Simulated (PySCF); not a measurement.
Several orderings of computed values.

Species are written as SMILES; each is one conformer at its optimised geometry, gas phase, non-relativistic unless stated; the electronic structure was computed with PySCF and density fitting.

The conformers computed, where there is a choice (atom-mapped SMILES and torsion angles):
- `[CH2:1]=[CH:2][C@H:3]([CH3:4])[F:5]`: C1–C2–C3–C4 115°
- `[CH3:1][SiH2:2][SiH2:3][SiH2:4][Cl:5]`: C1–Si2–Si3–Si4 30°, Si2–Si3–Si4–Cl5 42°
- `[CH2:1]=[C:2]1[S:3][CH2:4][c+:5]2[c:6]([CH2:7][F:8])[c:9]21`: C5–C6–C7–F8 0°
- `[CH3:1][CH2:2]/[CH:3]=[CH:4]/[F:5]`: C1–C2–C3–C4 118°
- `[CH:1]#[C:2]/[CH:3]=[CH:4]/[CH2:5][CH2:6][CH:7]=[CH2:8]`: C3–C4–C5–C6 122°, C4–C5–C6–C7 -65°, C5–C6–C7–C8 -119°
- `[CH3:1][CH2:2][CH2:3][SiH2:4][SiH3:5]`: C1–C2–C3–Si4 178°, C2–C3–Si4–Si5 58°
- `[CH2:1]=[C:2]([F:3])[c:4]1[cH:5][cH:6][s+:7][cH:8][cH:9]1`: C1–C2–C4–C5 0°
- `[O:1]=[C:2]([F:3])[c:4]1[cH:5][cH:6][c:7]([OH:8])[cH:9][cH:10]1`: O1–C2–C4–C5 179°, H–O8–C7–C6 180°
- `[O:1]=[C:2]([F:3])[c:4]1[s:5][c:6]([Cl:7])[cH:8][c:9]1[F:10]`: O1–C2–C4–S5 0°

(1) Rank by smallest rotational constant, lowest first (GFN2-xTB).
A. `C=C[C@H](C)F`
B. `C#C/C=C/CCC=C`
C. `C=C1SC[c+]2c(CF)c21`
D. `[SiH2]([SiH2][SiH2]Cl)C`
E. `CC/C=C/F`

(2) Give the two extremes of that set in cm⁻¹.

(3) Rank by HOMO–LUMO gap, highest first (CAM-B3LYP/def2-SVPD at GFN2-xTB geometries).
A. `C=C[C@H](C)F`
B. `C=C1SC[C+]2C(CF)=C12`
C. `CC/C=C/F`
D. `c1c(C(=C)F)cc[s+]c1`
E. `CCC[SiH2][SiH3]`
F. `c1c(ccc(c1)C(F)=O)O`

(4) Rank by lowest singlet excitation, lowest first (TDDFT CAM-B3LYP/def2-SVPD at GFN2-xTB geometries).
A. `C=C[C@H](C)F`
B. `O=C(F)c1sc(Cl)cc1F`
C. `CC/C=C/F`
D. `O=C(F)c1ccc(O)cc1`
E. `C=C1SC[c+]2c(CF)c21`
F. `C=C(F)c1cc[s+]cc1`

(5) Give the two extremes of that set as wavelengths.

(6) Rank by static isotropic polarisability, lowest first (CAM-B3LYP/def2-SVPD at GFN2-xTB geometries).
A. `C([C@@H](F)C)=C`
B. `O=C(F)c1ccc(O)cc1`
C. `C=C1SC[c+]2c(CF)c21`
D. `C=C(F)c1cc[s+]cc1`

(7) Rank by dipole moment, highest first (CAM-B3LYP/def2-SVPD at GFN2-xTB geometries).
A. `C=C[C@H](C)F`
B. `CCC[SiH2][SiH3]`
C. `O=C(F)C1=C(F)C=C(Cl)S1`
D. `O=C(F)c1ccc(O)cc1`

(8) By how much do the two ends of that ranking differ?

(9) Rank by HOMO energy, lowest first (CAM-B3LYP/def2-SVPD at GFN2-xTB geometries).
A. `CC/C=C/F`
B. `C=C(F)c1cc[s+]cc1`
C. `C=C[C@H](C)F`
D. `CCC[SiH2][SiH3]`
E. `C=C1SC[c+]2c(CF)c21`

(10) By how much do the two ends of that ranking differ?

## Answers

(1) C (0.650 GHz), B (0.776 GHz), D (0.856 GHz), E (2.069 GHz), A (3.087 GHz).

(2) `C=C1SC[c+]2c(CF)c21`: 0.0217 cm⁻¹; `C=C[C@H](C)F`: 0.1030 cm⁻¹.

(3) E (10.44 eV), A (10.26 eV), C (10.02 eV), F (7.83 eV), D (6.17 eV), B (6.06 eV).

(4) E (3.35 eV), F (3.96 eV), B (4.82 eV), D (5.13 eV), C (7.26 eV), A (7.43 eV).

(5) `C=C1SC[c+]2c(CF)c21`: 371 nm; `C=C[C@H](C)F`: 167 nm.

(6) A (50.9 au), B (89.6 au), C (95.0 au), D (102.1 au).

(7) D (4.66 D), C (3.97 D), A (1.89 D), B (0.76 D).

(8) By 3.90 D, between `O=C(F)c1ccc(O)cc1` and `CCC[SiH2][SiH3]`.

(9) B (-13.17 eV), E (-12.38 eV), D (-9.48 eV), C (-9.10 eV), A (-8.69 eV).

(10) By 4.48 eV, between `CC/C=C/F` and `C=C(F)c1cc[s+]cc1`.

Wall time of the runs: TDDFT B3LYP/def2-SVPD (2 runs, 14 to 18 atoms), 48 to 52 s each; TDDFT CAM-B3LYP/def2-SVPD (7 runs, 11 to 17 atoms), 15 to 92 s each. They ran on one thread of Arm Neoverse N1 or Arm Neoverse V1 (where recorded). The times give a sense of scale, and aren't a controlled comparison. Some hosts were shared, so the times are rough.
